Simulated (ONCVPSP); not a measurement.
Plane-wave convergence, ONCV potential for Po (Z = 84)

ONCVPSP 4.0.1 input, shortened (lines: element, Z, core and valence counts, functional; n l f; lmax; l rc ep ncon nbas qcut; lloc lpopt rc5 dvloc0; l nproj debl; icmod fcfact rcfact), PBE, fully relativistic:

```
  Po 84.00   12    3        4      upf
    1    0    2.00
    2    0    2.00
    2    1    6.00
    3    0    2.00
    3    1    6.00
    3    2   10.00
    4    0    2.00
    4    1    6.00
    4    2   10.00
    4    3   14.00
    5    0    2.00
    5    1    6.00
    5    2   10.00
    6    0    2.00
    6    1    4.00
    2
    0    1.90    0.00    4    8    3.30
    1    2.40    0.00    3    6    3.20
    2    1.90    0.00    4    8    8.90
    0    5    1.90    0.00
    0    0    3.20
    1    3    3.90
    2    3    0.40
    3    3.75    1.70
```

Open shells are filled in proportion to 2j + 1.

In the d channel the program set the typed energies aside and used -1.163, 0.250, 0.650 Ha (j = l + 1/2; the other j can differ).

Problem. For each optimised wave give the share of its norm inside rc, the residual kinetic energy above qcut (Ha) and the cutoffs (Ha) for errors of 10, 1, 0.1 and 0.01 mHa per electron.

Solution.

```
               wave  norm inside rc  residual KE  10 mHa  1 mHa  0.1 mHa     0.01 mHa
                 6s           0.449      8.6e-03     5.3   23.3     45.5         52.6
           6p j=3/2           0.348      8.6e-04     1.7    5.1     17.2         29.6
p projector 2 j=3/2           0.130      1.1e-01    12.8   25.9     38.5         71.9
p projector 3 j=3/2           0.116      1.1e+00    16.9   26.4     52.7  not reached
           6p j=1/2           0.501      9.8e-04     1.9    5.2     18.7         37.2
p projector 2 j=1/2           0.152      6.9e-02    12.2   26.0     39.2         78.8
p projector 3 j=1/2           0.128      1.4e+00    16.7   25.5     36.5         92.8
           5d j=5/2           0.928      7.0e-08    21.3   26.4     30.6         33.8
d projector 2 j=5/2           0.050      1.8e-08    16.3   22.3     27.5         31.8
d projector 3 j=5/2           0.048      2.2e-08    16.3   22.4     27.7         31.9
           5d j=3/2           0.941      9.8e-08    22.0   27.0     31.1         34.2
d projector 2 j=3/2           0.051      3.1e-08    16.9   23.0     28.3         32.3
d projector 3 j=3/2           0.050      4.0e-08    17.0   23.2     28.5         32.5
```

The occupied waves need 27 Ha and 46 Ha for 1 and 0.1 mHa.

Time and hardware: the ONCVPSP run behind this took 9.7 s of wall time on one thread (processor not recorded).
